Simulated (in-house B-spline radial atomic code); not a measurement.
Ionisation energies along the 88-electron series, configuration 1s2 2s2 2p6 3s2 3p6 3d10 4s2 4p6 4d10 4f14 5s2 5p6 5d10 5f5/2(6) 6s2 6p1/2(2), as differences of self-consistent energies. Dirac energy differences include first-order Breit, QED and recoil terms. NIST's values go from ground level to ground level; the uncertainty of those that are theory runs from under 0.1 % in few-electron ions to several per cent in heavy many-electron ones. Computed with a radial B-spline atomic code at the basis-set limit: Dirac-Hartree-Fock, jj configuration that fills j = l - 1/2 first, finite nuclei.

A number in brackets counts the electrons of a j subshell.

| ion | configuration after | ionisation energy (eV) | IE/(q+1)² (eV) | -ε less Coulomb ΔSCF (eV) | Breit and QED recoil part (eV) | tabulated value (eV) | computed minus tabulated (eV) |
| --- | --- | --- | --- | --- | --- | --- | --- |
| Bk9+ | [Xe] 4f14 5d10 5f5/2(5) 6s2 6p1/2(2) | 137.42 | 1.3742 | 1.5758 | 0.12291 | 147 | -9.58 |
| Cf10+ | [Xe] 4f14 5d10 5f5/2(5) 6s2 6p1/2(2) | 161.82 | 1.3374 | 1.5815 | 0.12831 | 178 | -16.18 |
| Es11+ | [Xe] 4f14 5d10 5f5/2(5) 6s2 6p1/2(2) | 187.60 | 1.3028 | 1.5886 | 0.13233 | 206 | -18.40 |
| Fm12+ | [Xe] 4f14 5d10 5f5/2(5) 6s2 6p1/2(2) | 214.72 | 1.2705 | 1.5966 | 0.13504 | 237 | -22.28 |
| Md13+ | [Xe] 4f14 5d10 5f5/2(6) 6s2 6p1/2(1) | 250.47 | 1.2779 | - | -0.52083 | 260 | -9.53 |

Cost: 10 timed runs behind this needed 0.97 to 1.8 s of wall time each (median 1.3 s), on one thread (processor not recorded).
